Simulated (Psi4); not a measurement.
H$_{11}$Si$_{6}$, charge +1, singlet, at a GFN2-xTB geometry (a state made from the parent by changing its charge). Base run: Psi4 1.11 with HF/STO-3G.

The Psi4 input:
```
memory 2 GB

molecule mol {
1 1
Si   -2.049018    0.200723    0.807343
Si   -0.959590    2.035057   -0.208830
Si    1.354091    1.811751    0.222046
Si    2.187192   -0.307070   -0.388028
Si    0.481681   -1.771851   -1.076507
Si   -1.103970   -1.970478    0.667813
H    -3.304651    0.446369    1.534450
H    -1.668895    3.275514    0.128771
H    -1.291290    1.776720   -1.622661
H     1.459422    1.995394    1.678850
H     2.051516    2.948159   -0.380103
H     3.246611   -0.185745   -1.390493
H     2.807939   -0.903650    0.802771
H     0.885466   -3.096707   -1.544442
H    -0.285428   -1.169152   -2.185111
H    -0.457125   -2.101081    1.985963
H    -2.188961   -2.959687    0.658289
}

set {
  basis sto-3g
  reference rhf
}

energy('scf')
print_variables()
```

Variants of this job, named by their change:

| change | ΔE vs base (mEh) | SCF cycles | basis functions | outcome |
|---|---|---|---|---|
| base | 0.000 | 7 | 65 | converged |
| damping_percentage = 20 | 0.000 | 13 | 65 | converged |
| df_basis_scf = cc-pvqz-jkfit | 1.193 | 7 | 65 | converged |
| scf_type = direct | 1.561 | 9 | 65 | converged |
| d_convergence = 1e-4 | 0.000 | 6 | 65 | converged |
| scf_type = disk_df | 0.000 | 7 | 65 | converged |
| basis_guess = true | 0.000 | 6 | 65 | converged |
| damping_percentage = 50 | - | - | 65 | not converged |
| scf_initial_accelerator = none | 0.000 | 7 | 65 | converged |
| df_basis_scf = def2-universal-jkfit | 0.000 | 7 | 65 | converged |
| soscf = true | 0.000 | 5 | 65 | converged |
| e_convergence = 1e-4 | 0.000 | 7 | 65 | converged |
| guess = huckel | 0.000 | 10 | 65 | converged |
